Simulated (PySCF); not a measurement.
H$_{6}$NSi$_{2}$ (charge 1, multiplicity 1)

All values below come from B3LYP-D3(BJ)/def2-TZVP in PySCF. In this run the bonds changed from the drawn structure [SiH3][N+][SiH3].

| Item | Value |
|---|---|
| HOMO | -13.66 eV |
| LUMO | -8.02 eV |
| HOMO–LUMO gap | 5.64 eV |
| total energy | -637.1932 Ha |
| cost | very roughly 40 core-seconds |

```xyz
9

Si    -1.4377     0.1244    -0.0090
N      0.2917     0.0700     0.5614
Si     1.6551    -0.1978    -0.3094
H     -1.3157    -0.1301    -1.4540
H     -1.9297     1.4719     0.3099
H     -2.1401    -0.9427     0.7173
H      0.4132     0.2299     1.5596
H      2.9526    -0.1955     0.3705
H      1.5106    -0.4300    -1.7464
```
Charge +1, spin multiplicity 1.
